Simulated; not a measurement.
All-electron atom: the nobelium ion No63+ in [Kr] 4d3 (the NIST ground configuration).

All-electron calculation, non-relativistic Kohn-Sham, LB94 model potential, spin-polarised, spherical densities, point nucleus; open shells are filled with parallel spins first (spin-orbit coupling, left out, can overturn this in heavy ions); relativity is left out, which matters for an element this heavy. Program: a radial shooting solver on a logarithmic mesh with Libxc functionals.

Energy parts (eV):
| part | energy |
|---|---|
| kinetic | 803531.60 |
| electron-nucleus | -1739049.22 |
| Hartree | 142409.44 |
(The LB94 potential has no energy functional, so no total or exchange-correlation energy is given.)

Orbitals (lengths in bohr, moments of r in powers of bohr; <r^-3> diverges for s and p1/2; r(90%) holds 90 % of the orbital's charge):
orbital	occ.	eigenvalue (eV)	r(90%)	<r^-3>	<1/r>	<r>
1s up	1	-128465.1	0.0263	-	101.5	0.01481
1s down	1	-128465.4	0.0263	-	101.5	0.01481
2s up	1	-25833.22	0.0942	-	24.20	0.06164
2s down	1	-25830.31	0.0942	-	24.20	0.06163
2p up	3	-25206.61	0.0836	39040	24.26	0.05190
2p down	3	-25205.08	0.0835	39050	24.26	0.05189
3s up	1	-9333.151	0.217	-	9.798	0.1498
3s down	1	-9333.946	0.217	-	9.794	0.1498
3p up	3	-9031.506	0.209	9380	9.765	0.1415
3p down	3	-9031.247	0.209	9366	9.760	0.1415
3d up	5	-8477.500	0.186	1722	9.699	0.1219
3d down	5	-8474.558	0.186	1721	9.695	0.1220
4s up	1	-4617.023	0.407	-	5.007	0.2893
4s down	1	-4607.207	0.407	-	5.009	0.2893
4p up	3	-4476.014	0.403	3221	4.968	0.2839
4p down	3	-4466.468	0.403	3229	4.972	0.2838
4d up	3	-4226.577	0.391	579.0	4.889	0.2698
4d down	0	-4218.464	0.391	582.3	4.898	0.2695

The highest occupied level is 4d up at -4226.6 eV. For comparison, the ionisation energy in NIST's Atomic Spectra Database is 4320 eV (theoretical). In exact Kohn-Sham theory the highest level is minus the ionisation energy, but local and semilocal functionals leave it too shallow, through self-interaction and a potential that decays too fast; potentials with the right tail come closer. The spin density at the nucleus is -3.43 e/bohr^3 (1s 1.18, 2s -11.43, 3s 11.14, 4s -4.32). Summed over all electrons, <r^2> = 1.374 bohr^2, which gives a Langevin (diamagnetic) susceptibility term of -1.09 x 10^-6 cm^3/mol. Spin moment in Bohr magnetons: 3. The electron density at the nucleus is 7.695e+05 e/bohr^3.

Cost: the calculation behind this took 0.13 s of wall time on one thread (processor not recorded).
